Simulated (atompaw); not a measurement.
# Varying the PAW (atompaw) potential for francium (Fr)

Base potential:

Fr (Z = 87), PAW, made with atompaw 4.2.0.5 (LDA (PW92), scalar-relativistic). Core [Xe] 4f14 5d10, reference 6s2 6p6 6d0 7s0.5 7p0.5. Waves: 6s (bound): rc 3.00 bohr; 7s (bound): rc 3.00 bohr; 6p (bound): rc 2.65 bohr; 7p (bound): rc 3.00 bohr; 6d (bound, empty): rc 3.00 bohr; 6d channel at 0.45 Ry: rc 3.00 bohr. Local part: bessel scheme, radius 2.25 bohr. Core correction: smooth core density matched at 2.20 bohr. Augmentation charge: sinc compensation charge, radius 2.75 bohr; PAW radius 3.00 bohr; waves and projectors: custom rrkj gramschmidtortho.

All-electron outer shells of the reference configuration (LDA (PW92), scalar-relativistic, ld1.x):

| shell | level (eV) | outermost node (bohr) | outermost maximum (bohr) |
| --- | --- | --- | --- |
| 5p | -144.34 | 0.44 | 0.79 |
| 5d | -58.48 | 0.47 | 0.91 |
| 6s | -29.47 | 0.88 | 1.58 |
| 6p | -13.09 | 1.01 | 1.93 |
| 7s | -2.75 | 2.11 | 4.41 |
| 7p | -1.03 | 2.78 | 6.92 |
| 6d | -0.75 | 1.29 | 3.89 |

Cutoffs, loose and tight: the cutoffs (Ry, on a coarse ladder) from which the occupation-weighted sum of valence levels, in a spherical-Bessel basis at the reference potential, stays within 10 and 1 mRy of its value at 400 Ry. They see the waves, projectors and local potential, not the compensation charge or the core. A dash means not determined.

A true bound ghost makes a file unfit for plane-wave use even where its test errors are small: the radial tests pick states by their node count and pass the ghost by.

```tsv
change	outcome	cutoff, loose	cutoff, tight	bound ghosts
base	generated	10 Ry	15 Ry	none
reference 6s2 6p6 6d0 7s1 7p0	failed: atompaw: The overlap operator has at least one negative eigenvalue!	–	–	–
local potential troulliermartins scheme with l = 3 at 0 Ry, radius 2.25 bohr	generated	10 Ry	12 Ry	s, p
augmentation sinc compensation charge, radius 2.75 bohr; PAW radius 3.00 bohr; waves and projectors: custom rrkj vanderbiltortho	generated	10 Ry	15 Ry	none
wave 7s (bound): rc 3.00 bohr becomes 7s (bound): rc 2.64 bohr	generated	10 Ry	15 Ry	none
augmentation besselshape compensation charge, radius 2.75 bohr; PAW radius 3.00 bohr; waves and projectors: custom rrkj gramschmidtortho	generated	10 Ry	15 Ry	none
wave 6s (bound): rc 3.00 bohr becomes 6s (bound): rc 2.50 bohr	failed: atompaw: The overlap operator has at least one negative eigenvalue!	–	–	–
core [Xe] 4f14 5d10 6s2, valence charge 7; reference 6p6 6d0 7s0 7p0; waves now 7s (bound): rc 3.00 bohr; 7s channel at 1.65 Ry: rc 3.00 bohr; 6p (bound): rc 3.00 bohr; 7p (bound): rc 3.00 bohr; 6d (bound): rc 3.00 bohr; 6d channel at 0.25 Ry: rc 3.00 bohr; local potential bessel scheme, radius 2.70 bohr; core correction smooth core density matched at 1.85 bohr; augmentation sinc compensation charge, radius 2.65 bohr; PAW radius 3.00 bohr; waves and projectors: custom rrkj gramschmidtortho	generated	8 Ry	12 Ry	s
local potential bessel scheme, radius 2.92 bohr	generated	10 Ry	15 Ry	none
core correction smooth core density matched at 2.74 bohr	generated	10 Ry	15 Ry	none
wave 6d channel at 0.45 Ry: rc 3.00 bohr becomes 6d channel at -0.01 Ry: rc 3.00 bohr	generated	10 Ry	15 Ry	none
```

Timing: 11 timed runs behind this (2 unconverged or failed) lasted 9.7 to 85 s of wall time each (median 15 s), on one thread (processor not recorded).
